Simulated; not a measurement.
All-electron atom: the seaborgium ion Sg2+ in [Hg] 5f14 6p5.5 6d3 7s1 7p0.5 (fractional occupations, a model configuration). Calculated with a radial shooting solver on a logarithmic mesh with Libxc functionals: Dirac Kohn-Sham, PBE, spin-unpolarised, spherical densities, finite nucleus; open shells are shared between the two j in proportion to 2j + 1; Fermi nuclear charge, rms radius 5.97 fm (estimated from 0.836 A^(1/3) + 0.57 fm).

Spin-orbit splittings of the eigenvalues, e(l+1/2) - e(l-1/2), with zeta = 2 splitting/(2l+1) and mean radii in bohr:

shell  occ.  splitting (eV)  zeta (eV)  <r> j=l-1/2  <r> j=l+1/2
2p        6            7971       5314      0.03523      0.04757
3p        6            1903       1268       0.1093       0.1313
3d       10           346.9      138.7       0.1122       0.1184
4p        6           529.8      353.2       0.2488       0.2898
4d       10           90.30      36.12       0.2820       0.2933
4f       14           25.91      7.403       0.2738       0.2791
5p        6           144.3      96.23       0.5181       0.6018
5d       10           20.98      8.392       0.6469       0.6739
5f       14           3.723      1.064       0.8485       0.8716
6p      5.5           25.62      17.08        1.175        1.421
6d        3           1.873     0.7493        1.940        2.055
7p      0.5           3.245      2.164        3.070        3.646

Time and hardware: the calculation behind this took 0.24 s of wall time on one thread (processor not recorded).
